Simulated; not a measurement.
Species: Og. Configuration: [Rn] 5f14 6d10 7s2 7p6 (a chosen configuration; the ground configuration is not known). Method: scalar-relativistic Kohn-Sham, r2SCAN, spin-unpolarised, spherical densities, finite nucleus; meta-GGA in the generalised Kohn-Sham scheme; Fermi nuclear charge, rms radius 6.14 fm (estimated from 0.836 A^(1/3) + 0.57 fm); computed with a radial shooting solver on a logarithmic mesh with Libxc functionals.

Unscreened Slater integrals over Kohn-Sham orbitals (hartree).

| integral | value |
|---|---|
| F0(7p,7p) | 0.33646 |
| F2(7p,7p) | 0.18201 |
| F0(7p,7s) | 0.38984 |
| G1(7p,7s) | 0.18410 |
| F0(7p,6d) | 0.41288 |
| F2(7p,6d) | 0.14057 |
| G1(7p,6d) | 0.053367 |
| G3(7p,6d) | 0.045140 |
| F0(7p,6p) | 0.42492 |
| F2(7p,6p) | 0.10701 |
| G0(7p,6p) | 0.015965 |
| G2(7p,6p) | 0.022507 |
| F0(7s,7s) | 0.49929 |
| F0(7s,6d) | 0.56394 |
| G2(7s,6d) | 0.18192 |
| F0(7s,6p) | 0.59695 |
| G1(7s,6p) | 0.079052 |
| F0(6d,6d) | 0.69248 |
| F2(6d,6d) | 0.37374 |
| F4(6d,6d) | 0.25457 |
| F0(6d,6p) | 0.77077 |
| F2(6d,6p) | 0.39440 |
| G1(6d,6p) | 0.45471 |
| G3(6d,6p) | 0.28950 |
| F0(6p,6p) | 0.89569 |
| F2(6p,6p) | 0.49188 |

Timing: the run behind this took 0.17 s on one thread of Arm Neoverse V2. The host was shared with other jobs, which can slow a run.
